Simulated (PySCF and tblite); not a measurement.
Computed ¹H and ¹³C shifts (ppm) of 4 molecules with 6 carbons each, averaged over conformers at 298.15 K: GIAO PBE0/pcSseg-1 (IEF-PCM, chloroform) on PBE0-D3(BJ)/def2-SVP geometries, unscaled, against TMS (¹H), TMS (¹³C) at the same level; H on other atoms than carbon is left out (PySCF, tblite).

P. ¹H: 10.00 (1H), 9.00 (1H), 8.33 (1H), 8.26 (1H), 7.75 (1H) ¹³C: 202.4 (1C), 157.1 (1C), 157.1 (1C), 144.8 (1C), 136.0 (1C), 128.7 (1C)
Q. ¹H: 7.36 (2H), 6.73 (2H) ¹³C: 152.8 (1C), 139.7 (2C), 124.8 (1C), 119.4 (2C)
R. ¹H: 10.03 (1H), 9.18 (2H), 7.90 (2H) ¹³C: 200.3 (1C), 158.5 (2C), 145.5 (1C), 129.3 (2C)
S. ¹H: 7.36 (1H), 7.32 (1H), 7.21 (1H), 7.06 (1H) ¹³C: 157.6 (1C), 151.3 (1C), 131.5 (1C), 125.3 (1C), 121.5 (1C), 121.5 (1C)

The molecules:
1. C₆H₅FO, SMILES Oc1ccccc1F
2. C6H5NO, SMILES O=Cc1ccccn1
3. C₆H₅NO, SMILES O=Cc1ccncc1
4. C6H6BrN, SMILES Nc1ccc(Br)cc1

Task: Which spectrum belongs to which molecule?

Result: P is 2; Q is 4; R is 3; S is 1.

Assigned:
1. [OH:1][c:2]1[cH:3][cH:4][cH:5][cH:6][c:7]1[F:8]: ¹³C: 157.6 (C7), 151.3 (C2), 131.5 (C4), 125.3 (C5), 121.5 (C6), 121.5 (C3) ppm.
2. [O:1]=[CH:2][c:3]1[cH:4][cH:5][cH:6][cH:7][n:8]1: ¹³C: 202.4 (C2), 157.1 (C3), 157.1 (C7), 144.8 (C5), 136.0 (C6), 128.7 (C4) ppm.
3. [O:1]=[CH:2][c:3]1[cH:4][cH:5][n:6][cH:7][cH:8]1: ¹³C: 200.3 (C2), 158.5 (C5/C7), 145.5 (C3), 129.3 (C4/C8) ppm.
4. [NH2:1][c:2]1[cH:3][cH:4][c:5]([Br:6])[cH:7][cH:8]1: ¹³C: 152.8 (C2), 139.7 (C4/C7), 124.8 (C5), 119.4 (C3/C8) ppm.

Unscaled shifts at such levels can be off by 15 ppm or more for ¹³C and 0.8 ppm for ¹H.

For scale, the study of Oc1ccccc1F took 3.4 min on 1 thread of Arm Neoverse V1, shared host (rough), launched as `OMP_NUM_THREADS=1 python ens_run.py task.json out`.
